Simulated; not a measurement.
A geometry optimisation was started from the structure below. Al2F4, start arrangement: three ligands on one centre, atom Al1.

```xyz
6

Al    -0.2581     0.0000    -0.6506
Al    -0.2581     0.0000     1.7694
F      1.4146     0.0000    -1.2594
F     -1.0944     1.4486    -1.2594
F     -1.0944    -1.4486    -1.2594
F      1.2905     0.0000     2.6594
```
Charge 0, spin multiplicity 1.

The numbers are results of PBE0-D3(BJ)/def2-TZVP, restricted, not measurements.

After 15 energy evaluations the energy has fallen by 181.3 kJ/mol and the network of the start is kept, and the end is three-dimensional, 5 bonds (1 Al with 2 neighbours, 1 Al with 4 neighbours, 4 F with 1 neighbour). The end point (C3v): minimum.

Final geometry:
```xyz
6

Al    -0.2603     0.0000    -1.0515
Al     0.4033     0.0000     1.6246
F      1.2715     0.0000    -1.6581
F     -1.1053     1.4143    -1.0658
F     -1.1053    -1.4143    -1.0658
F      0.7961     0.0000     3.2167
```

Another start of this set ends 39.43 kJ/mol lower at this level ([F][Al]([F])[Al]([F])[F]; D2d). Bonds are judged by distance (1.2 times the sum of covalent radii, 1.32 for bridging hydrogen, 1.5 where pieces are held stiffly; atoms across a flat four-ring of two O, N, S or halogen bridges, and doubly bridged s-block atoms, are not joined).
